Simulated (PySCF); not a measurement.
A structure optimised at GFN2-xTB (Å):
```
atom  x, y, z in Å
C1    -2.074    0.161    0.021
C2    -0.591   -0.031   -0.027
C3     0.287    1.016    0.230
C4     1.651    0.784    0.195
C5     2.093   -0.497   -0.099
N6     1.272   -1.503   -0.346
C7    -0.028   -1.272   -0.310
H8    -2.576   -0.524   -0.659
H9    -2.341    1.182   -0.240
H10   -2.440   -0.037    1.029
H11   -0.098    2.001    0.455
H12    2.355    1.580    0.389
H13    3.148   -0.734   -0.142
H14   -0.657   -2.129   -0.519
```

Charge 0, singlet.

Problem. Read off the bonds between heavy atoms and their formal orders.

Solution. C1–C2 1.50 Å (single); C2–C3 1.39 Å (aromatic); C3–C4 1.38 Å (aromatic); C4–C5 1.39 Å (aromatic); C5–N6 1.32 Å (aromatic); N6–C7 1.32 Å (aromatic); C2–C7 1.39 Å (aromatic). Bonds to hydrogen (Å): C1–H8 1.09; C1–H9 1.09; C1–H10 1.09; C3–H11 1.08; C4–H12 1.08; C5–H13 1.08; C7–H14 1.08.

Problem. Give the structure as a SMILES string.

Solution. `Cc1cccnc1`, C6H7N, 3-methylpyridine.

Problem. Which rings does it hold (smallest set)?

Solution. C2–C3–C4–C5–N6–C7 (6 members, 0.00 Å rms from planarity).

Problem. Describe the place of each heavy atom.

Solution. C1: benzylic-type carbon; C2: substituted aromatic carbon; C3: aromatic CH carbon; C4: aromatic CH carbon; C5: aromatic CH next to a ring nitrogen; N6: pyridine-type nitrogen; C7: aromatic CH next to a ring nitrogen.

Problem. What is the arrangement about C2?

Solution. It has 3 neighbours (C1, C3, C7) and is planar (angles 121.6°, 121.5° and 116.9°, sum 360.0°, 0.01 Å off the plane of its three neighbours).

Problem. What is the arrangement about C1?

Solution. It has 4 neighbours (C2, H8, H9, H10) and is tetrahedral (angles from 108.0° to 110.9°).

These are computed values.

Cost: the PBE0/pcSseg-1 NMR shielding run behind this (14 atoms in its input) took 16 s of wall time on one thread (processor not recorded).
